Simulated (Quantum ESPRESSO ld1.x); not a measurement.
Input file for ld1.x (Quantum ESPRESSO 7.5):

```
 &input
    zed=103.0,
    iswitch=1,
    rel=1,
    lsd=1,
    dft='SLA-VWN',
    config='[Rn] 5f14 7s2',
    verbosity='high',
    prefix='ld1',
    max_out_wfc=37,
    file_charge='ld1.rho',
 /
```

Output (excerpt):

```
     Program LD1 v.7.5 starts

     --------------------------- All-electron run ----------------------------

     scalar relativistic calculation

     atomic number is103.00
     dft =SLA-VWN   lsd =1 sic =0 latt =0  beta=0.20 tr2=1.0E-14
     Exchange-correlation= SLA-VWN
                           (   1   2   0   0   0   0   0)
     mesh =2155 r(mesh) =  99.21319 a.u. xmin = -8.00 dx = 0.00800
     1 Ry =  13.60569312 eV, c = 137.03599908

     n l     nl                  e(Ry)          e(Ha)          e(eV)
     1 0     1S 1( 1.00)  -11336.905141568   -5668.452570784-154246.4523207
     2 0     2S 1( 1.00)   -2218.701827349   -1109.350913674 -30186.9761943
     2 1     2P 1( 3.00)   -1751.476005046    -875.738002523 -23830.0450369
     3 0     3S 1( 1.00)    -579.872738191    -289.936369095  -7889.5705262
     3 1     3P 1( 3.00)    -453.611203714    -226.805601857  -6171.6948349
     4 0     4S 1( 1.00)    -157.405646665     -78.702823333  -2141.6129244
     4 1     4P 1( 3.00)    -116.451779847     -58.225889924  -1584.4071802
     3 2     3D 1( 5.00)    -364.182434948    -182.091217474  -4954.9544507
     5 0     5S 1( 1.00)     -37.339600867     -18.669800433   -508.0311507
     5 1     5P 1( 3.00)     -24.054666311     -12.027333156   -327.2804080
     4 2     4D 1( 5.00)     -82.392049561     -41.196024781  -1121.0009421
     6 0     6S 1( 1.00)      -5.839842151      -2.919921076    -79.4551002
     5 2     5D 1( 5.00)     -12.203511638      -6.101755819   -166.0372344
     4 3     4F 1( 7.00)     -48.592292737     -24.296146369   -661.1318231
     6 1     6P 1( 3.00)      -2.797589134      -1.398794567    -38.0631392
     5 3     5F 1( 7.00)      -1.464588767      -0.732294383    -19.9267453
     7 0     7S 1( 1.00)      -0.865353523      -0.432676762    -11.7737345
     1 0     1S 2( 1.00)  -11336.905141568   -5668.452570784-154246.4523207
     2 0     2S 2( 1.00)   -2218.701827349   -1109.350913674 -30186.9761943
     2 1     2P 2( 3.00)   -1751.476005046    -875.738002523 -23830.0450369
     3 0     3S 2( 1.00)    -579.872738191    -289.936369095  -7889.5705262
     3 1     3P 2( 3.00)    -453.611203714    -226.805601857  -6171.6948349
     4 0     4S 2( 1.00)    -157.405646665     -78.702823333  -2141.6129244
     4 1     4P 2( 3.00)    -116.451779847     -58.225889924  -1584.4071802
     3 2     3D 2( 5.00)    -364.182434948    -182.091217474  -4954.9544507
     5 0     5S 2( 1.00)     -37.339600867     -18.669800433   -508.0311507
     5 1     5P 2( 3.00)     -24.054666311     -12.027333156   -327.2804080
     4 2     4D 2( 5.00)     -82.392049561     -41.196024781  -1121.0009421
     6 0     6S 2( 1.00)      -5.839842151      -2.919921076    -79.4551002
     5 2     5D 2( 5.00)     -12.203511638      -6.101755819   -166.0372344
     4 3     4F 2( 7.00)     -48.592292737     -24.296146369   -661.1318231
     6 1     6P 2( 3.00)      -2.797589134      -1.398794567    -38.0631392
     5 3     5F 2( 7.00)      -1.464588767      -0.732294383    -19.9267453
     7 0     7S 2( 1.00)      -0.865353523      -0.432676762    -11.7737345

     final scf error:  7.8E-15 reached in  26 iterations

     Etot =  -75062.091659 Ry,  -37531.045829 Ha,-1021271.784277 eV
     Total magnetization:    0.00 Bohr mag.

     Ekin =   94017.041219 Ry,   47008.520609 Ha, 1279167.011154 eV
     Encl = -195329.778054 Ry,  -97664.889027 Ha,-2657597.017990 eV
     Eh   =   27380.255268 Ry,   13690.127634 Ha,  372527.350801 eV
     Exc  =   -1129.610091 Ry,    -564.805045 Ha,  -15369.128243 eV
```

Run on one thread of a shared host, so times are rough (Intel(R) Xeon(R) Processor @ 2.60GHz): 0.79 s of CPU time, 1.6 s wall, 26 iterations on 2155 mesh points.
